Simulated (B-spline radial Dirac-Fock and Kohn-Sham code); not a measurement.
## Elastic scattering of 50 keV electrons by atomic californium

These are calculated numbers from a radial atomic solver; the model is relativistic (Dirac) partial waves in the static field of the Dirac-Fock atom with Furness-McCarthy exchange, without polarisation or absorption potentials.

```
θ (°)  dσ/dΩ (a₀²/sr)  Sherman function
    0             911             0.000
    1             274             0.000
    2            82.6             0.000
    3            30.5             0.000
    5            6.86             0.000
    7            2.46             0.001
   10           0.814             0.000
   15           0.227            -0.003
   20          0.0933            -0.006
   25          0.0452            -0.007
   30          0.0243             0.001
   40         0.00900             0.049
   50         0.00424             0.117
   60         0.00240             0.144
   70         0.00158             0.082
   80         0.00118            -0.063
   90        0.000959            -0.241
  100        0.000842            -0.395
  110        0.000781            -0.491
  120        0.000753            -0.521
  130        0.000743            -0.494
  140        0.000745            -0.427
  150        0.000750            -0.335
  160        0.000757            -0.229
  170        0.000762            -0.116
  180        0.000763             0.000
```

The total elastic cross section is 1.61 a₀², the first transport cross section 0.0210 a₀² and the second, weighted with (3/2) sin²θ, 0.0403 a₀². The mean deflection is ⟨1 − cos θ⟩ = 0.0131, and 0.31 % of the collisions scatter beyond 90°.

On this grid of angles the cross section has a minimum near 130°.
